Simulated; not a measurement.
The same molecule with X = F, Cl, Br. PBE0-D4/def2-TZVP geometries, multiplicity 1.

Scalar relativity is left out up to krypton.

```
 X    molecule  mean X–B bond length / Å  LUMO energy (B3LYP/def2-TZVPP) / eV  HOMO energy (B3LYP/def2-TZVPP) / eV  HOMO energy (PBE0/def2-TZVPP) / eV
 F   `FB1C=C1`                     1.317                                -0.76                                -7.79                               -7.99
Br  `BrB1C=C1`                     1.883                                -0.83                                -7.37                               -7.60
```

(1) Give the row for X = Cl, `ClB1C=C1`. (Best estimate.)

Results:

(1) The program gave:
| X | molecule | mean X–B bond length / Å | LUMO energy (B3LYP/def2-TZVPP) / eV | HOMO energy (B3LYP/def2-TZVPP) / eV | HOMO energy (PBE0/def2-TZVPP) / eV |
| --- | --- | --- | --- | --- | --- |
| Cl | `ClB1C=C1` | 1.727 | -0.79 | -7.55 | -7.77 |

From F to Br the mean X–B bond length rises at each step, by 0.566 Å in all; the LUMO energy (B3LYP/def2-TZVPP) falls at each step, by 0.07 eV in all; the HOMO energy (B3LYP/def2-TZVPP) rises at each step, by 0.42 eV in all; the HOMO energy (PBE0/def2-TZVPP) rises at each step, by 0.39 eV in all. Bonds lengthen as the atom grows down the group.

B3LYP here is the variant with VWN-RPA as its local correlation; programs differ in this.

Spin–orbit coupling is left out; it splits and shifts lone-pair levels of the heavy atoms by tenths of an eV.

Positive LUMOs are unbound, so they and the gaps depend on the basis.

Wall times of runs on species here (6 atoms): PBE0-D4/def2-TZVPP single point (3 runs), 1.3 to 2.6 s each; PBE0-D4/def2-TZVP relaxation (3 runs), 7 to 16 s each; PBE0-D4/def2-TZVP vibrational analysis (3 runs), 21 to 82 s each. They ran on 2 threads of AMD EPYC 7B13 or Arm Neoverse V1. The hosts were shared, and the program was a development build.
